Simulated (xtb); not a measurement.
C₄H₉O (SMILES CC[CH]CO), doublet, geometry from GFN2-xTB, atoms displaced at random by about 0.06 Å a coordinate; xtb with GFN2-xTB.

Starting point, a job that works:

Here is a job for xtb.
```
$ xtb mol.xyz --gfn 2 --chrg 0 --uhf 1 --opt --json

# file mol.xyz
14

C      2.31352714     0.33676709     0.12087339
C      1.13781839    -0.53117180    -0.67579303
C     -0.11938014    -0.56289079     0.29548753
C     -1.24039859     0.14520758    -0.25917700
O     -2.21823518     0.06153292     0.76017171
H      3.07962326     0.49447180    -0.54012836
H      1.93539776     1.43438752     0.01796029
H      2.38694511     0.08125192     0.91400589
H      1.61662716    -1.37163976    -0.71917001
H      0.96321449    -0.23092310    -1.58775297
H     -0.11128204    -1.07334174     1.17532620
H     -1.58544930    -0.02739524    -1.24130015
H     -0.94772817     1.23771616    -0.27811250
H     -2.89971665     0.66253405     0.51348237
```

It converges to -17.12718 Eh.

Edit:
```diff
-$ xtb mol.xyz --gfn 2 --chrg 0 --uhf 1 --opt --json
+$ xtb mol.xyz --gfn 2 --chrg 0 --uhf 1 --opt --charge=0 --json
```

### Question
Predict the outcome of the edited job.

### Answer
An option is misspelt. The program ignores the option; the run is otherwise unchanged.

Edit:
```diff
-$ xtb mol.xyz --gfn 2 --chrg 0 --uhf 1 --opt --json
+$ xtb mol.xyz --gfn 3 --chrg 0 --uhf 1 --opt --json
```

### Question
What does the program do after this edit?

### Answer
--gfn 3 names no method. The program accepts it and gives the same energy as the correct input, -17.12718 Eh, so here the slip does no harm.

Edit:
```diff
-$ xtb mol.xyz --gfn 2 --chrg 0 --uhf 1 --opt --json
+$ xtb mol.xyz --gfn 2 --chrg 0 --uhf 1 --opt --iterations 3 --json
```

### Question
Predict the outcome of the edited job.

### Answer
--iterations 3 is too few SCF cycles. The run doesn't converge: `-1- scf: Self consistent charge iterator did not converge`.
